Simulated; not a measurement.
C₄₄H₂₈ClN₄Rh⁻, that is RhCl tetraphenylporphyrin with one electron more. Charge -1, multiplicity 2. Geometry PBE-D4/def2-SVP, that of the neutral singlet; atoms count from 1.

```xyz
78

C    -4.957   -5.941   -0.788
C    -3.777   -6.111   -0.046
C    -2.877   -5.044    0.101
C    -3.149   -3.795   -0.493
C    -4.335   -3.631   -1.235
C    -5.234   -4.699   -1.381
C    -2.188   -2.659   -0.334
C    -2.359   -1.806    0.767
C    -3.407   -1.954    1.753
C    -3.252   -0.934    2.655
C    -2.109   -0.160    2.222
N    -1.566   -0.718    1.081
C    -1.635    0.982    2.887
C    -2.358    1.421    4.121
C    -1.972    0.929    5.384
C    -2.650    1.337    6.543
C    -3.719    2.242    6.451
C    -4.108    2.737    5.197
C    -3.431    2.330    4.037
C    -0.523    1.734    2.477
C    -0.036    2.906    3.171
C     1.046    3.364    2.467
C     1.224    2.474    1.340
N     0.269    1.474    1.375
C     2.230    2.619    0.373
C     3.181    3.764    0.522
C     2.901    5.009   -0.075
C     3.796    6.081    0.067
C     4.979    5.920    0.806
C     5.264    4.682    1.404
C     4.370    3.610    1.263
C     2.412    1.755   -0.718
C     3.456    1.906   -1.707
C     3.302    0.887   -2.609
C     2.163    0.108   -2.173
N     1.645    0.642   -1.008
C     1.678   -1.023   -2.847
C     2.390   -1.451   -4.091
C     1.993   -0.956   -5.350
C     2.663   -1.360   -6.514
C     3.737   -2.261   -6.434
C     4.138   -2.758   -5.184
C     3.469   -2.355   -4.019
C     0.577   -1.785   -2.427
C     0.087   -2.955   -3.124
C    -0.995   -3.413   -2.420
C    -1.170   -2.525   -1.291
N    -0.190   -1.551   -1.302
H    -5.662   -6.778   -0.903
H    -3.554   -7.082    0.422
H    -1.951   -5.173    0.681
H    -4.547   -2.656   -1.699
H    -6.157   -4.560   -1.964
H    -4.161   -2.748    1.744
H    -3.852   -0.714    3.544
H    -1.133    0.219    5.451
H    -2.340    0.945    7.524
H    -4.250    2.563    7.361
H    -4.946    3.447    5.120
H    -3.732    2.714    3.050
H    -0.477    3.315    4.085
H     1.682    4.230    2.680
H     1.973    5.130   -0.653
H     3.568    7.049   -0.405
H     5.680    6.761    0.917
H     6.189    4.549    1.985
H     4.589    2.637    1.730
H     4.210    2.701   -1.699
H     3.902    0.666   -3.498
H     1.151   -0.250   -5.406
H     2.344   -0.967   -7.492
H     4.262   -2.577   -7.348
H     4.980   -3.464   -5.115
H     3.780   -2.742   -3.036
H     0.529   -3.364   -4.038
H    -1.630   -4.279   -2.634
Rh   -0.022    0.021   -0.020
Cl   -1.397    1.341   -1.274
```

In the def2 sets Rh takes a core potential; there is no spin–orbit coupling. Single mean-field runs in def2-SVP are fitted with def2-universal-jkfit.

**Question.** Estimate the Mulliken populations of the heavy atoms from the PBE0/def2-SVP orbitals of the program.

**Answer.** 
| atom | charge (e) | spin (α − β) | d electrons |
| --- | --- | --- | --- |
| C1 | -0.02 | 0.00 | – |
| C2 | -0.03 | 0.00 | – |
| C3 | 0.04 | 0.00 | – |
| C4 | -0.20 | 0.00 | – |
| C5 | 0.04 | 0.00 | – |
| C6 | -0.03 | 0.00 | – |
| C7 | -0.03 | 0.01 | – |
| C8 | 0.16 | -0.01 | – |
| C9 | -0.03 | 0.00 | – |
| C10 | -0.03 | 0.00 | – |
| C11 | 0.16 | -0.01 | – |
| N12 | -0.35 | 0.01 | – |
| C13 | -0.03 | 0.01 | – |
| C14 | -0.20 | 0.00 | – |
| C15 | 0.04 | 0.00 | – |
| C16 | -0.03 | 0.00 | – |
| C17 | -0.02 | 0.00 | – |
| C18 | -0.03 | 0.00 | – |
| C19 | 0.04 | 0.00 | – |
| C20 | 0.16 | -0.01 | – |
| C21 | -0.03 | 0.00 | – |
| C22 | -0.03 | 0.00 | – |
| C23 | 0.16 | -0.01 | – |
| N24 | -0.35 | 0.01 | – |
| C25 | -0.03 | 0.01 | – |
| C26 | -0.20 | 0.00 | – |
| C27 | 0.04 | 0.00 | – |
| C28 | -0.03 | 0.00 | – |
| C29 | -0.02 | 0.00 | – |
| C30 | -0.03 | 0.00 | – |
| C31 | 0.04 | 0.00 | – |
| C32 | 0.16 | -0.01 | – |
| C33 | -0.03 | 0.00 | – |
| C34 | -0.03 | 0.00 | – |
| C35 | 0.16 | -0.01 | – |
| N36 | -0.35 | 0.01 | – |
| C37 | -0.03 | 0.01 | – |
| C38 | -0.20 | 0.00 | – |
| C39 | 0.04 | 0.00 | – |
| C40 | -0.03 | 0.00 | – |
| C41 | -0.02 | 0.00 | – |
| C42 | -0.03 | 0.00 | – |
| C43 | 0.04 | 0.00 | – |
| C44 | 0.16 | -0.01 | – |
| C45 | -0.03 | 0.00 | – |
| C46 | -0.03 | 0.00 | – |
| C47 | 0.16 | -0.01 | – |
| N48 | -0.35 | 0.01 | – |
| Rh77 | 0.34 | 0.74 | 7.64 |
| Cl78 | -0.38 | 0.26 | – |
Mulliken values depend strongly on the basis.

**Question.** Where does the spin sit?

**Answer.** Summed by element: C -0.06, N 0.06, H 0.00, Rh 0.74, Cl 0.26, of 1 unpaired in all. Largest on single atoms: Rh77 0.74, Cl78 0.26, N24 0.01.

**Question.** And the Mayer bond orders between heavy atoms (over 0.3, the first 40 of 61)?

**Answer.** N12–Rh77 0.57 (2.04 Å); N24–Rh77 0.57 (2.04 Å); N36–Rh77 0.57 (2.03 Å); N48–Rh77 0.57 (2.04 Å); Rh77–Cl78 1.02 (2.28 Å); C1–C2 1.39 (1.40 Å); C1–C6 1.39 (1.40 Å); C2–C3 1.38 (1.40 Å); C3–C4 1.40 (1.41 Å); C4–C5 1.41 (1.41 Å); C4–C7 0.99 (1.50 Å); C5–C6 1.37 (1.40 Å); C7–C8 1.34 (1.40 Å); C7–C47 1.34 (1.40 Å); C8–C9 1.16 (1.45 Å); C8–N12 1.25 (1.38 Å); C9–C10 1.55 (1.37 Å); C10–C11 1.16 (1.45 Å); C11–N12 1.25 (1.38 Å); C11–C13 1.34 (1.40 Å); C13–C14 0.99 (1.50 Å); C13–C20 1.34 (1.40 Å); C14–C15 1.40 (1.41 Å); C14–C19 1.41 (1.41 Å); C15–C16 1.38 (1.40 Å); C16–C17 1.39 (1.40 Å); C17–C18 1.39 (1.40 Å); C18–C19 1.37 (1.40 Å); C20–C21 1.16 (1.45 Å); C20–N24 1.25 (1.38 Å); C21–C22 1.55 (1.37 Å); C22–C23 1.16 (1.45 Å); C23–N24 1.25 (1.38 Å); C23–C25 1.34 (1.40 Å); C25–C26 0.99 (1.50 Å); C25–C32 1.34 (1.40 Å); C26–C27 1.41 (1.41 Å); C26–C31 1.40 (1.41 Å); C27–C28 1.37 (1.40 Å); C28–C29 1.39 (1.40 Å).
